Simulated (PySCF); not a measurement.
Intended: Sb$_{2}$, charge -1, doublet, at a GFN2-xTB geometry (a state made from the parent by changing its charge; the spin is typed, not shown lowest) (core potentials on Sb) (a gas-phase anion, which may not be bound at this level), CASSCF(3,5)/def2-SVP (PySCF).

The PySCF input:
```python
from pyscf import gto, scf, mcscf
import numpy

mol = gto.Mole()
mol.atom = '''
    Sb   -0.00000000   -0.00000000   -1.26053857
    Sb    0.00000000    0.00000000    1.26053857
'''
mol.basis = 'def2-svp'
mol.ecp = {'Sb': 'def2-svp'}
mol.charge = -1
mol.spin = 1
mol.verbose = 3
mol.build()

mf = scf.ROHF(mol)
mf.kernel()
mc = mcscf.CASSCF(mf, 3, 5)
mc.fix_spin_(ss=0.75)
mc.kernel()
occ = numpy.linalg.eigvalsh(mc.fcisolver.make_rdm1(mc.ci, mc.ncas, mc.nelecas))[::-1]
ss = mc.fcisolver.spin_square(mc.ci, mc.ncas, mc.nelecas)[0]
print('natural occupations', occ.round(4), ' <S^2>', round(ss, 4))
```

Output, abridged:

```
converged SCF energy = -478.548934419997
CASSCF energy = -478.548934419997
CASCI E = -478.548934419997  E(CI) = -2.77210541237611  S^2 = 0.7500000
natural occupations [2. 2. 1.]  <S^2> 0.75
```

Task: Find the mistake and give the fix.

Result: The numbers of orbitals and electrons are swapped; PySCF takes orbitals first. The run ends without an error, but with the wrong result: -478.54893 Eh against -478.57345 Eh for the correct input (15.39 kcal/mol). Mend: CASSCF(mf, 5, 3).
```diff
 mf.kernel()
-mc = mcscf.CASSCF(mf, 3, 5)
+mc = mcscf.CASSCF(mf, 5, 3)
 mc.fix_spin_(ss=0.75)
```
